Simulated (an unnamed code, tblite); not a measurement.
Cost and result up the ladder for B₆N₇H₂₀⁺, a cluster cut from zinc blende BN (hydrogen-capped) (33 atoms). Total charge 1; singlet. Geometry: r2SCAN-D4/def2-SVP.

```xyz
33

N    -0.7686   -1.0003    2.0033
N     1.1985    2.1788   -0.9942
N    -1.2690    0.9649    0.4843
N     1.1203    0.2435    0.7999
N     0.4549   -2.1511    0.1400
N    -0.0048   -0.1371   -1.3911
N    -1.9076   -1.3853   -0.2146
B     1.8537    1.6262    0.3529
B    -0.2137    0.4426    1.5478
B    -0.9409   -2.0491    0.8390
B     0.5941    1.1995   -2.1010
B    -1.4162    0.0362   -0.7937
B     1.0429   -0.7375   -0.4074
H    -1.6440   -0.8952    2.5273
H    -0.1329   -1.3749    2.7159
H     1.9671    2.6570   -1.4719
H     0.5518    2.9447   -0.7955
H    -2.1781    1.1488    0.9192
H    -0.9755    1.8949    0.1723
H     1.8206   -0.0940    1.4666
H     1.1450   -2.5756    0.7685
H     0.4234   -2.8196   -0.6369
H    -0.0730   -0.7346   -2.2201
H    -2.8565   -1.3050    0.1663
H    -2.0453   -2.0213   -1.0075
H     1.6969    2.4453    1.2417
H     3.0152    1.3481    0.1317
H    -0.1489    1.1663    2.5171
H    -1.3598   -3.1153    1.2392
H    -0.3168    1.7631   -2.6824
H     1.4965    0.8332   -2.8269
H    -2.2468    0.4571   -1.5684
H     2.1174   -0.9544   -0.9216
```

The unnamed code on 2 threads of AMD EPYC 7R13 on a shared host and a share (18 GiB) of an NVIDIA H100 80GB HBM3; xTB runs through tblite. Times are rough, summed over both states, and most runs start from the orbitals of an earlier one. PBE0-D4/def2-TZVP serves as the yardstick here, not as an exact answer. The other state is a doublet.

The xTB rows come from tblite. Single mean-field runs in def2-TZVP are fitted with def2-universal-jkfit. HOMO above LUMO, or a gap near zero within one spin, warns that the state may not be the lowest or that an electron is smeared out.

Raw xTB energies of ions are shifted by several eV.

```
                          level  functions  vertical IE (eV)  difference from PBE0-D4/def2-TZVP (eV)                                     remarks
                       GFN1-xTB         92             16.81                                    3.95                                           –
     HF/def2-TZVP (with forces)        523             12.88                                    0.02                                           –
                       GFN2-xTB         72             15.47                                    2.62                                           –
               PBE-D4/def2-TZVP        523             12.32                                   -0.54  gap within one spin near zero (+2 doublet)
PBE0-D4/def2-TZVP (with forces)        523             12.86                                    0.00                                           –
```

Task: Estimate how long each takes.

Result: HF/def2-TZVP (with forces) 7 s; PBE-D4/def2-TZVP 10 s; PBE0-D4/def2-TZVP (with forces) 11 s. On shared hardware such times vary by a factor of up to 3.
